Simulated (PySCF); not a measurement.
Here is a job for PySCF.
```python
from pyscf import gto, scf, dft

mol = gto.M(
    atom='''
C     1.19670548    0.19800153   -0.25514348
N     0.15620289   -0.25883000    0.29860321
C    -1.19281822    0.05866004   -0.04418099
H     1.11956830    0.90336850   -1.07597570
H     2.18586447   -0.09844992    0.07041593
H     0.24717746   -0.92434630    1.07269205
H    -1.70467681    0.47811026    0.82533553
H    -1.23680754    0.76725567   -0.86945039
H    -1.72786969   -0.85409755   -0.31729306
''',
    basis='6-31g*',
    charge=1,
    verbose=4,
)

mf = dft.RKS(mol)
mf.xc = 'revpbe'
mf.grids.atom_grid = (99, 590)
mf.grids.prune = None
mf.kernel()
```

### Question
What does this run give for the Mulliken (on the basis functions themselves) charges in atom order, nuclear repulsion energy?

### Answer

```json
{
 "Mulliken (on the basis functions themselves) charges in atom order": "C1 -0.05, N2 -0.32, C3 -0.41, H4 0.28, H5 0.28, H6 0.42, H7 0.27, H8 0.25, H9 0.27",
 "nuclear_repulsion_energy": "79.9389 Eh"
}
```
